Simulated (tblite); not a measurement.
Compound: C₄H₉BN₂.
Cartesian coordinates in Å at the GFN2-xTB level; atoms count from 1:
```
atom  x, y, z in Å
C1     2.234    0.490   -0.709
C2     1.286    0.021    0.105
C3     1.279    0.403    1.462
N4     1.176    0.686    2.574
C5     0.141   -0.852   -0.294
B6    -1.299   -0.055   -0.275
N7    -1.722    0.109    1.303
H8     3.006    1.158   -0.364
H9     2.250    0.221   -1.752
H10    0.098   -1.716    0.376
H11    0.335   -1.229   -1.298
H12   -1.218    1.049   -0.713
H13   -2.159   -0.705   -0.780
H14   -1.898   -0.805    1.709
H15   -0.957    0.554    1.809
H16   -2.559    0.679    1.370
```

Calculated harmonic vibrations of the isolated species, GFN2-xTB (tblite), most abundant isotopes, no scaling. The method is semi-empirical: single wavenumbers can be off by several per cent or more. Modes of hydrogen on boron can be 10 to 20 % off. One conformer, not necessarily the lowest.

Harmonic wavenumbers (cm⁻¹): 55.0, 135.8, 146.9, 192.7, 205.8, 270.6, 324.4, 379.2, 556.2, 597.5, 649.4, 656.4, 697.1, 714.0, 766.2, 833.8, 876.0, 879.2, 948.6, 971.9, 1014.8, 1094.3, 1132.5, 1227.7, 1241.2, 1258.6, 1280.7, 1402.5, 1483.9, 1489.1, 1500.5, 1655.1, 2348.0, 2467.9, 2475.2, 2941.2, 3011.3, 3098.0, 3129.6, 3344.9, 3417.7, 3438.9.

A = 3324, B = 2292, C = 1490 MHz; mass 96.086 u (most abundant isotopes); point group C1, symmetry number 1.

Question: What is the zero-point energy?

Answer: ½Σν̃ = 28155 cm⁻¹ = 336.81 kJ/mol.

Question: Entropy at 350 K, 1 bar (ideal gas, RRHO, classical rotation)?

Answer: Translation 169.12, rotation 118.06, vibration 110.69: S = 397.9 J/(mol K).

Question: And Cp and H(350 K) − H(0)?

Answer: Cp = 156.90 J/(mol K), of which vibrations give 123.64 (their classical limit is 42 R = 349.2); H(350 K) − H(0) = 32.82 kJ/mol without the zero-point energy, 21.18 from vibrations.

Question: How do the functions run with temperature in this model?

Answer: 
```json
{"T (K)": "100", "S (J/(mol K))": "268.9", "Cp (J/(mol K))": "67.8", "H − H(0) (kJ/mol)": "4.80", "G − H(0) (kJ/mol)": "-22.09", "ln q(vib)": "1.04"}
{"T (K)": "200", "S (J/(mol K))": "326.5", "Cp (J/(mol K))": "102.6", "H − H(0) (kJ/mol)": "13.31", "G − H(0) (kJ/mol)": "-51.99", "ln q(vib)": "2.96"}
{"T (K)": "300", "S (J/(mol K))": "375.1", "Cp (J/(mol K))": "139.3", "H − H(0) (kJ/mol)": "25.41", "G − H(0) (kJ/mol)": "-87.11", "ln q(vib)": "5.00"}
{"T (K)": "500", "S (J/(mol K))": "461.7", "Cp (J/(mol K))": "201.5", "H − H(0) (kJ/mol)": "59.86", "G − H(0) (kJ/mol)": "-170.99", "ln q(vib)": "9.16"}
{"T (K)": "800", "S (J/(mol K))": "570.4", "Cp (J/(mol K))": "260.4", "H − H(0) (kJ/mol)": "129.93", "G − H(0) (kJ/mol)": "-326.39", "ln q(vib)": "15.22"}
{"T (K)": "1000", "S (J/(mol K))": "631.4", "Cp (J/(mol K))": "286.4", "H − H(0) (kJ/mol)": "184.74", "G − H(0) (kJ/mol)": "-446.71", "ln q(vib)": "18.99"}
```

q(vib) and H(0) count from the zero-point level.

Question: Blend soft modes into free rotors: weight 1/[1 + (100 cm⁻¹/ν̃)⁴] for the oscillator and the rest for a rotor with moment μB/(μ + B), μ = h/(8π²ν), B = 10⁻⁴⁴ kg m². What vibrational entropy results?

Answer: 104.82 J/(mol K) in place of 110.69, which changes −T·S at 350 K by +2.05 kJ/mol.

Question: What must be added to the electronic energy to get the Gibbs energy at 350 K and 1 bar?

Answer: ZPE + [H(350 K) − H(0)] − T·S = 336.81 + 32.82 − 139.26 = 230.37 kJ/mol.

Hindered rotation and anharmonicity are outside this model. Other conformers, if any are populated, would add a mixing term that is left out. The structure is chiral; the term R ln 2 for an equal mix with its mirror image is left out.

Timing: the GFN2-xTB harmonic vibrations run behind this (16 atoms in its input) took 0.26 s on one thread of AMD EPYC 9R45. The host was shared, so the time is rough.
